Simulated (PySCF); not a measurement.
Species: C₆H₆ClO₂ (doublet state).
SMILES with atom numbers: `[O:1]=[CH:2][O:3][C@@H:4]1[CH:5]=[CH:6][C:7]1[CH2:8][Cl:9]` (hydrogens: H10 on C2; H11 on C4; H12 on C5; H13 on C6; H14, H15 on C8)

Structure used (GFN2-xTB), in Å, numbered top down from 1:
```xyz
15
C6H6ClO2 angstrom
O     -0.8867   -1.4381   -1.9688
C     -1.5707   -0.5167   -1.6347
O     -1.5898    0.0629   -0.4476
C     -0.6812   -0.4516    0.5210
C     -0.7338    0.2443    1.8665
C      0.5696    0.6739    1.7372
C      0.7450    0.1003    0.4700
C      1.7252    0.1437   -0.5963
Cl     1.3507    1.5709   -1.7045
H     -2.3079   -0.0153   -2.2830
H     -0.7457   -1.5451    0.5334
H     -1.5173    0.3567    2.5854
H      1.2302    1.2219    2.3834
H      1.6722   -0.7273   -1.2477
H      2.7357    0.3275   -0.2361
```

The hyperfine couplings belong to this conformer and change with its torsions.

The calculation used PySCF 2.14.0, UKS B3LYP, pcH-1 on C Cl H O, non-relativistic, mean-field spin-orbit, GIAO. One conformer (not necessarily the lowest) at the GFN2-xTB geometry, without solvent, vibrations or thermal averaging. The geometry wasn't refined by DFT: couplings that depend on bond lengths, twists or pyramidal angles can differ widely from those at the functional's own minimum. No stability test was run, so a lower SCF solution isn't excluded. ⟨S²⟩ is 0.775 where a pure state has 0.75.

The largest Mulliken spin populations are on C7 (+0.65), C5 (+0.62), C6 (-0.25) and Cl9 (+0.09). The positive populations add up to 1.39 and the negative ones to -0.39, together 2S = 1. The angles at C7 add up to 359.3°, so it is planar.

Task: McConnell's relation a(H) = Q·ρ ties the coupling of a proton on a planar π carbon to the spin population of that carbon. What Q do the computed values give?

Result: 
| H | C | ρ(C) | a(H) (G) | a/ρ (G) |
| --- | --- | --- | --- | --- |
| H12 | C5 | +0.616 | -14.92 | -24.2 |
| H13 | C6 | -0.246 | +3.51 | -14.3 |

A least-squares line through the origin gives Q = -22.9 G with Mulliken populations. In McConnell's picture π spin on carbon polarises the C–H bond and leaves opposite spin at the proton, which makes Q negative, as found here. Where ρ is negative the coupling is positive.

Couplings in gauss use g_iso = 2.0025.

Timing: the PySCF run behind this (15 atoms in its input) took 1.7 min of wall time on one thread of Arm Neoverse V2, with a peak memory of 1 GiB. The host was shared with other jobs, which can slow a run.
